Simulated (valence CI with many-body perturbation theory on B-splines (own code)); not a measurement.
Values are calculated unless marked as measured or tabulated.
**Ladder of approximations for No29+**

Method: configuration interaction combined with many-body perturbation theory (CI+MBPT): five valence electrons over a frozen Dirac-Fock core [Xe] 4f14, radial functions for each j: 7 s, 7 p, 8 d, 6 f, 4 g, 1 h, with the one-electron correlation potential Σ1, the two-electron term Σ2, the three-electron term Σ3, Breit, model QED; selected CI, second order for the rest (own B-spline code, finite nucleus).

The last digits are not significant, and no measured levels were compared; by estimate large intervals hold to a few tenths of a per cent, small ones and those within an open d or f shell to about a per cent. Only levels of the ground parity were solved; by the run's estimate the other parity begins above the list, which can be wrong where configurations are misplaced.

Each rung adds one term. CI alone is the Dirac-Coulomb CI over the frozen core; QED comes last and gives the full result, which names the levels. Energies are above (5d3/2^4 5d5/2) J=5/2 on the same rung, in cm⁻¹.

Levels are named by their leading jj configuration (3d3/2^4 stands for four electrons in 3d with j = 3/2), which in mixed levels can hold well under half, so a name can repeat and another be missing. Letters in brackets count levels of one name in rising energy.

```csv
Level,CI alone
(5d3/2^3 5d5/2^2) J=5/2 [a],139825
(5d3/2^3 5d5/2^2) J=7/2 [a],167510
(5d3/2^3 5d5/2^2) J=3/2 [a],169503
(5d3/2^3 5d5/2^2) J=11/2,175419
(5d3/2^3 5d5/2^2) J=9/2,184334
(5d3/2^3 5d5/2^2) J=5/2 [b],190402
(5d3/2^3 5d5/2^2) J=1/2,196962
(5d3/2^3 5d5/2^2) J=7/2 [b],201086
(5d3/2^3 5d5/2^2) J=3/2 [b],235472
(5d3/2^2 5d5/2^3) J=5/2 [a],304077
(5d3/2^2 5d5/2^3) J=7/2 [a],325199
(5d3/2^2 5d5/2^3) J=11/2,330981
(5d3/2^2 5d5/2^3) J=9/2 [a],333154
(5d3/2^2 5d5/2^3) J=1/2 [a],338320
(5d3/2^2 5d5/2^3) J=13/2,346220
(5d3/2^2 5d5/2^3) J=3/2 [a],342287
```

Problem. What do these energies become with core correlation, Breit and QED?

Solution. (5d3/2^3 5d5/2^2) J=5/2 [a] 141431 (+1605); (5d3/2^3 5d5/2^2) J=7/2 [a] 166926 (-584); (5d3/2^3 5d5/2^2) J=3/2 [a] 170072 (+569); (5d3/2^3 5d5/2^2) J=11/2 173289 (-2130); (5d3/2^3 5d5/2^2) J=9/2 182386 (-1948); (5d3/2^3 5d5/2^2) J=5/2 [b] 189295 (-1107); (5d3/2^3 5d5/2^2) J=1/2 196474 (-488); (5d3/2^3 5d5/2^2) J=7/2 [b] 198624 (-2462); (5d3/2^3 5d5/2^2) J=3/2 [b] 234977 (-495); (5d3/2^2 5d5/2^3) J=5/2 [a] 306473 (+2396); (5d3/2^2 5d5/2^3) J=7/2 [a] 325515 (+317); (5d3/2^2 5d5/2^3) J=11/2 329764 (-1216); (5d3/2^2 5d5/2^3) J=9/2 [a] 332512 (-642); (5d3/2^2 5d5/2^3) J=1/2 [a] 339015 (+694); (5d3/2^2 5d5/2^3) J=13/2 343455 (-2765); (5d3/2^2 5d5/2^3) J=3/2 [a] 344661 (+2374).

Problem. How does the ionisation energy move along the ladder, and which term matters most?

Solution. CI alone 871.94, + Σ1 874.13, + Σ2 876.48, + Σ3 876.49, + Breit 876.15, + QED 876.19 eV. The largest step is Σ2, 2.35 eV, with Σ1 about as large (2.19). NIST lists 875 ± 4 eV (theoretical).

Run time: the run behind this needed 5.7 min of wall time on one thread of Arm Neoverse V1. The host was shared with other jobs, which can slow a run.
